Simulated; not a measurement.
Hf2C2. Total charge 0; singlet. Geometry B3LYP-D4/def2-TZVP, basis def2-TZVP.

Cartesian coordinates in Å:
```
Hf -0.011 -1.480 0.305
Hf -0.291 0.975 -1.118
C -0.810 0.325 0.719
C 1.112 0.181 0.093
```

```tsv
run	HOMO (eV)	LUMO (eV)
A	-6.09	-0.70
B	-4.17	-2.40
C	-4.47	-2.26
D	-4.52	-2.07
```

In the def2 sets Hf takes a core potential; there is no spin–orbit coupling. B3LYP takes the VWN-RPA correlation. HSE06 is defined as in plane-wave codes, on full-range PBE exchange. At PBE0-D4/def2-TZVP a triplet of charge 0 lies 0.35 eV below the restricted singlet, each at its own geometry. That triplet is doubtful there (⟨S²⟩ 2.37, where a pure state has 2.00). The structure comes from a short search, and lower isomers may exist.

Q: The runs used B3LYP, HSE06, PBE0, ωB97X-V. Estimate which is which.

A: A ωB97X-V (range-separated); B HSE06 (range-separated); C B3LYP (20 % exact exchange); D PBE0 (25 % exact exchange). Exact exchange lowers occupied and raises empty levels; among semilocal functionals meta-GGAs tend to open the gap a little, and such runs are hard to tell apart. The gap grows from 1.77 eV (HSE06) to 5.39 eV (ωB97X-V).

Time and hardware: 4 timed runs behind this (inputs of 4 atoms) took 2.7 to 10 s of wall time each, on 4 threads of Arm Neoverse N1. For example: PBE0-D4/def2-TZVP single point, 2.7 s; B3LYP-D4/def2-TZVP single point, 3.2 s; wB97X-V/def2-TZVP single point, 10 s. Each time covers all that its run computed. The hosts were shared with other jobs. The program was a development build.
